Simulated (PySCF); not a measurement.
# Bonding in In(NHMe2)Et3

Compound: In(NHMe2)Et3, C8H22InN.
Cartesian coordinates in Å at the PBE0-D3(BJ)/def2-SVP level; atoms count from 1:
```
atom  x, y, z in Å
In1    0.1053   -0.2515   -0.6667
N2     0.0669    0.0272    1.7420
C3     0.8315   -1.0117    2.4154
C4    -1.2994    0.1478    2.2277
H5     0.5425    0.9224    1.8524
H6     1.8638   -1.0159    2.0394
H7     0.3875   -1.9936    2.1933
H8     0.8490   -0.8819    3.5135
H9    -1.3488    0.3382    3.3160
H10   -1.8102    0.9641    1.6981
H11   -1.8441   -0.7843    2.0169
C12    2.3009   -0.3269   -0.8380
C13    2.8321    0.2652   -2.1398
H14    2.6466   -1.3677   -0.7196
H15    2.7187    0.2299    0.0211
H16    3.9360    0.2612   -2.1946
H17    2.4718   -0.2912   -3.0212
H18    2.5103    1.3113   -2.2762
C19   -0.7891    1.7167   -1.0976
C20   -0.1141    2.8712   -0.3653
H21   -1.8695    1.6918   -0.8741
H22   -0.7201    1.8743   -2.1878
H23   -0.5240    3.8600   -0.6411
H24   -0.2269    2.7947    0.7317
H25    0.9698    2.9102   -0.5666
C26   -1.1443   -2.0562   -0.7758
C27   -2.6340   -1.7904   -0.9614
H28   -0.9667   -2.6476    0.1408
H29   -0.7611   -2.6827   -1.5992
H30   -3.2342   -2.7176   -1.0036
H31   -3.0536   -1.1782   -0.1452
H32   -2.8368   -1.2370   -1.8929
```

Bond orders from the PBE0/pcSseg-1 (def2-TZVP on In) density (PySCF). The structure is a single PBE0-D3(BJ)/def2-SVP conformer in the gas phase; no vibrational or solvent corrections. Atoms past krypton carry effective core potentials; spin–orbit coupling is left out.

Problem. Set the Mayer orders of the bonds between heavy atoms beside their lengths.

Solution. 
```csv
bond,length (Å),Mayer order
In1–N2,2.425,0.206
In1–C12,2.204,0.866
In1–C19,2.204,0.855
In1–C26,2.198,0.865
N2–C3,1.455,0.969
N2–C4,1.455,0.966
C12–C13,1.526,1.068
C19–C20,1.525,1.056
C26–C27,1.525,1.063
```

Problem. And the bonds to hydrogen?

Solution. H–N: 0.90 (1 bond); C–H: 0.92 to 0.96 (21 bonds).

Problem. Sum the orders of all bonds at each heavy atom with more than one neighbour.

Solution. In1 2.792, N2 3.036, C3 3.838, C4 3.831, C12 3.784, C13 3.937, C19 3.768, C20 3.934, C26 3.778, C27 3.939. Orders between atoms that aren't bonded are not in these sums.

For a closed shell the Mayer order of atoms A and B is Σ (PS)μν (PS)νμ over the basis functions μ on A and ν on B, with P the density and S the overlap matrix.

The PBE0/pcSseg-1 In:def2-TZVP NMR shielding run behind this (32 atoms in its input) took 3.9 min of wall time on 2 threads of Intel Xeon at 2.5 GHz, with a peak memory of 2.4 GiB. The host was shared with other jobs, which can slow a run.
